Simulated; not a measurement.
Po58+, configuration [Ar] 3d8 (the NIST ground configuration). All-electron calculation, scalar-relativistic Kohn-Sham, PBE, spin-polarised, spherical densities, finite nucleus; open shells are filled with parallel spins first (spin-orbit coupling, left out, can overturn this in heavy ions); Fermi nuclear charge, rms radius 5.5628 fm. Program: a radial shooting solver on a logarithmic mesh with Libxc functionals.

Normalised radial functions P(r) = r R(r), r in bohr:

```
   r/bohr * 3p up, o 3d up, + 3d down (the largest magnitude, 2.72, reaches the edge; | marks zero, & curves that meet)
0.0008291                             &
  0.00092                             &
 0.001029                             &
 0.001142                             &
 0.001277                             &
 0.001417                             &
 0.001585                             &
 0.001759                             &
 0.001967                             &
 0.002183                             &*
 0.002442                             &*
 0.002709                             &*
  0.00303                             &*
 0.003362                             &*
 0.003761                             &*
 0.004173                             & *
 0.004668                             & *
 0.005179                             & *
 0.005793                             &  *
 0.006428                             &  *
  0.00719                             &  *
 0.007978                             &   *
 0.008923                             &    *
 0.009901                             &     *
  0.01107                             &     *
  0.01229                             |&     *
  0.01374                             |&      *
  0.01525                             |&       *
  0.01706                             |&         *
  0.01893                             | &         *
  0.02117                             | &          *
  0.02349                             |  &          *
  0.02628                             |  &           *
  0.02916                             |   &           *
  0.03261                             |    &          *
  0.03618                             |     &         *
  0.04047                             |       &       *
  0.04491                             |         &   *
  0.05023                             |           &
  0.05574                             |         *   &
  0.06234                             |     *         &
  0.06917                             | *               &
  0.07737                          *  |                    &
  0.08585                    *        |                      &
  0.09603               *             |                        &
   0.1066          *                  |                         &
   0.1192      *                      |                          &
   0.1322   *                         |                          &
   0.1479  *                          |                         &
   0.1641  *                          |                       &
   0.1836    *                        |                    &
   0.2037       *                     |                 &
   0.2278           *                 |              &
   0.2528               *             |          &
   0.2828                   *         |       &
   0.3138                      *      |     &
   0.3509                         *   |  &
   0.3894                           * | &
   0.4356                            *|&
   0.4833                            *&
   0.5406                             &
```

3p up: eigenvalue -6728.4 eV, 1 radial node at r = 0.0719 bohr, <r> = 0.165 bohr, 90 % of the charge inside 0.245 bohr. 3d up: eigenvalue -6081.1 eV, 0 radial nodes, <r> = 0.148 bohr, 90 % of the charge inside 0.227 bohr. 3d down: eigenvalue -6066.9 eV, 0 radial nodes, <r> = 0.148 bohr, 90 % of the charge inside 0.227 bohr.

Cost: the run behind this took 0.14 s of wall time on one thread (processor not recorded).
